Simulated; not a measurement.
A set of 12 reactions (redistribution), with CCSD(T)/CBS values in kJ/mol:

```csv
reaction,ΔE
`BB(O)S` + `C[CH2][SnH2][SiH3]` → `CCB(O)S` + `[BH2][SnH2][SiH3]`,-41.3
`NC(F)[TeH]` + `Cl[Si](Cl)(Cl)[SnH3]` → `Cl[Si](Cl)(Cl)[TeH]` + `N[CH](F)[SnH3]`,-47.0
`O[SiH]([SiH3])Cl` + `CC[SiH](O)O` → `O[SiH](O)C[SiH](O)Cl` + `C[SiH3]`,-98.9
`BS` + `F[SiH](F)S` → `SBS` + `F[SiH2]F`,-11.1
`[F][In]([SH])[Br]` + `N[Si](N)(O)O[SiH3]` → `[SiH3][O][In]([SH])[Br]` + `N[Si](N)(O)F`,-22.4
`C[SiH](Cl)CF` + `FC[SiH2]S` → `C[SiH](S)Cl` + `FC[SiH2]CF`,1.2
`Cl[Si](Cl)(Cl)[TeH]` + `C[SiH](N)S` → `C[SiH](N)[TeH]` + `S[Si](Cl)(Cl)Cl`,0.0
`O[Si@@H](Cl)[Si@@H](O)Cl` + `O[SiH2]C[SiH](O)O` → `O[SiH2][SiH](O)Cl` + `O[SiH](O)C[SiH](O)Cl`,-19.1
`[CH3][GeH2][CH]=O` + `N[SiH](Cl)[GeH3]` → `[CH3][GeH]([NH2])[CH]=O` + `Cl[SiH2][GeH3]`,56.2
`[NH]=[V]([F])([F])[Cl]` + `N[SiH2]CO` → `[NH]=[V]([NH2])([F])[F]` + `OC[SiH2]Cl`,-5.9
`Cl[BH][ZnH]` + `NC(=S)[SeH]` → `N[C](=S)[ZnH]` + `ClB[SeH]`,-145.9
`N=CB[SiH3]` + `N[SiH2]I` → `[SiH3][SiH2]I` + `N=CBN`,-116.0
```

Isolated molecules relaxed with PBE0-D4/def2-TZVP; ΔE leaves out vibrations. CCSD(T)/CBS is the MP2 limit (def2-TZVPP, def2-QZVPP) plus CCSD(T) − MP2 in def2-TZVPP, frozen cores. This one scheme is used for every species. DFT in def2-TZVPP. B3LYP here is the variant with VWN-RPA as its local correlation; programs differ in this. Elements past krypton have def2 core potentials. For Br, Ge, I, In, Se, Sn, Te, V outer-core shells are correlated without core-valence functions, which leaves a few kJ/mol of doubt a bond. Scalar relativity is left out up to krypton. One conformer a species, not always the lowest. Close contacts that the SMILES don't draw, and that count in the energies: Zn···S 2.57 Å in `N[C](=S)[ZnH]`.

**Question.** Give the mean, mean absolute and largest difference (level minus CCSD(T)/CBS, kJ/mol) for: PBE-D4, B3LYP-D4, ωB97M-V, PBE, r2SCAN, B3LYP, HF/def2-TZVPP, MP2/def2-TZVPP, CCSD/def2-TZVPP, CCSD(T)/def2-TZVPP, MP2/def2-QZVPP, SCS-MP2/def2-QZVPP, HF/CBS(def2), CCSD/CBS(def2). (Estimate.)

**Answer.** The calculation gave: 
```csv
level,mean,mean absolute,largest
PBE-D4,3.1,5.2,10.9
B3LYP-D4,3.2,3.6,11.5
ωB97M-V,0.4,2.9,-8.0
PBE,3.6,5.6,16.8
r2SCAN,1.5,2.5,7.3
B3LYP,4.1,4.3,13.0
HF/def2-TZVPP,2.9,5.1,13.1
MP2/def2-TZVPP,-1.1,3.4,11.8
CCSD/def2-TZVPP,0.3,1.8,4.7
CCSD(T)/def2-TZVPP,-0.4,1.3,3.1
MP2/def2-QZVPP,-0.7,3.0,10.3
SCS-MP2/def2-QZVPP,1.0,2.7,9.9
HF/CBS(def2),3.4,5.3,13.2
CCSD/CBS(def2),0.7,1.1,2.7
```

The largest T1 diagnostic in the set is 0.030, for `[NH]=[V]([F])([F])[Cl]` (customary mark 0.02).

CCSD(T)/CBS is a level of theory with its own doubt, and the functionals carry their triple-zeta basis error, so these figures describe this set and don't rank the functionals.

Wall-clock times of runs on species here (5 to 14 atoms): PBE-D4/def2-TZVPP single point (46 runs), 0.55 to 11 s each on 2 to 4 threads, plus one NVIDIA H100 GPU for 5 of the runs; B3LYP-D4/def2-TZVPP single point (46 runs), 0.75 to 18 s each on 2 to 4 threads, plus one NVIDIA H100 GPU for 5 of the runs; wB97M-V/def2-TZVPP single point (46 runs), 2 to 31 s each on 2 to 4 threads, plus one NVIDIA H100 GPU for 5 of the runs; CCSD(T)/def2-QZVPP single point (2 runs), 11 to 12 s each on 2 to 4 threads; PBE0-D4/def2-TZVP relaxation (46 runs), 2.6 s to 5.6 min each on 2 to 4 threads, plus one NVIDIA H100 GPU for 6 of the runs; PBE0-D4/def2-TZVP vibrational analysis (31 runs), 4.1 s to 6.9 min each on 2 to 4 threads. They ran on various AMD EPYC, Arm Neoverse and Intel Xeon processors (where recorded). Some hosts and some GPUs were shared, so the times are rough. The program was a development build.
